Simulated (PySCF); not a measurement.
**Two-component Hartree-Fock for U⁷⁸⁺ (uranium, charge +78)**

Start: [Ne] 3s2 3p2; 3p1/2 filled at m_j = -1/2, +1/2. Calculated with PySCF 2.14 in an uncontracted even-tempered set (17 s from 31 bohr⁻², ratio 2.4; 15 p from 41 bohr⁻², ratio 2.4; 4 d from 130 bohr⁻², ratio 2.6; 4 f from 200 bohr⁻², ratio 2.6): generalised Hartree-Fock with the X2C-1e Hamiltonian and a Gaussian nucleus; one run each with spin-orbit coupling (SO) switched off, then screened by Boettger's factors.

| spinor shell | electrons | ε, spin-free (eV) | ε, screened SO (eV) | weight of nominal j (screened SO) | rms radius, screened SO (bohr) |
| --- | --- | --- | --- | --- | --- |
| 1s1/2 | 2 | -123812.8 | -123704.0 | 1.000 | 0.0153 |
| 2s1/2 | 2 | -29048.4 | -29005.1 | 1.000 | 0.0611 |
| 2p1/2 | 2 | -25410.1 | -28293.3 | 1.000 | 0.0511 |
| 2p3/2 | 4 | -25410.1 | -24354.7 | 1.000 | 0.0603 |
| 3s1/2 | 2 | -11687.9 | -11671.8 | 1.000 | 0.148 |
| 3p1/2 | 2 | -10678.4 | -11429.4 | 1.000 | 0.139 |

```csv
quantity,spin-free,screened SO
E (hartree),-19768.41669,-19890.15943
M_J,0,0
⟨J²⟩,2.000,0.000
⟨L²⟩,2.000,1.380
⟨S²⟩,2.000,1.380
```

Breit and QED terms are absent; they matter most for the inner s and p1/2 levels.

Densities and radii are taken from the X2C orbitals without a picture-change correction, which distorts them close to the nucleus.

Without spin-orbit coupling the j labels of p, d and f shells carry no meaning; the spin-free column gives the mean over the occupied spinors of each nl shell.

Of two timed runs behind this, the shorter took 3.1 s of wall time and the longer 5.5 s, on one thread of Intel Xeon 6975P-C. The hosts were shared, so the times are rough. Work shared with other runs, such as the integrals, isn't counted.
